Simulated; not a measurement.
Reactions of C2H6AlBO, SMILES `C=[C]([AlH2])BO`.

Program: an electronic-structure code. Geometries: PBE0-D4/def2-TZVP. ΔE: electronic, gas phase. CBS: MP2 limit from def2 TZ/QZ plus the TZ coupled-cluster correction, frozen cores. This one scheme is used for every species, atoms too. DFT in def2-TZVPP. Open shells (•) are unrestricted, without spin–orbit coupling. Spin–orbit coupling would lower the free atoms: a little for Al, B, C, O. One conformer a species, not always the lowest.

| reaction | ωB97M-V (kcal/mol) | CCSD(T)/CBS(def2) (kcal/mol) |
| --- | --- | --- |
| `C=[C]([AlH2])BO` + BH₃ → `BC(=C)BO` + `[AlH3]` | -6.0 | -5.6 |
| `C=[C]([AlH2])BO` + H₂ → `B[C](=C)[AlH2]` + H₂O | 29.8 | 28.3 |
| `C=[C]([AlH2])BO` + `O[SiH2][NH][AlH2]` → `OB[NH][AlH2]` + `C=[C]([AlH2])[SiH2]O` | -7.1 | -6.6 |
| `C=[C]([AlH2])BO` + H–F → `C=C(F)BO` + `[AlH3]` | 13.9 | 17.6 |
| `C=[C]([AlH2])BO` + H₂S → `C=[C]([AlH2])S` + `BO` | 11.3 | 11.0 |
| `C=[C]([AlH2])BO` → Al• + B• + 2 C• + 6 H• + O• | 995.3 | 990.3 |
| `C=[C]([AlH2])BO` + H₂O → `C=[C](O)[AlH2]` + `BO` | 18.2 | 20.6 |
| `C=[C]([AlH2])BO` + H–F → `OBF` + `C=[CH][AlH2]` | -33.7 | -31.8 |
| `C=[C]([AlH2])BO` + `O[SiH2][SiH3]` → `OBO[SiH2][SiH3]` + `C=[CH][AlH2]` | -30.6 | -30.1 |
| `C=[C]([AlH2])BO` + `FC[SiH3]` → `OBC(F)[SiH3]` + `C=[CH][AlH2]` | 0.5 | 1.3 |

Largest T1 diagnostic: 0.018, for Al•.

Wall-clock times of runs on species here (2 to 12 atoms): PBE0-D4/def2-TZVPP single point (22 runs), 0.05 to 3.6 s each; PBE0-D4/def2-TZVP vibrational analysis (21 runs), 0.15 s to 2.9 min each. They ran on 2 to 4 threads of various AMD EPYC, Arm Neoverse and Intel Xeon processors (where recorded). Some hosts were shared, and the program was a development build.
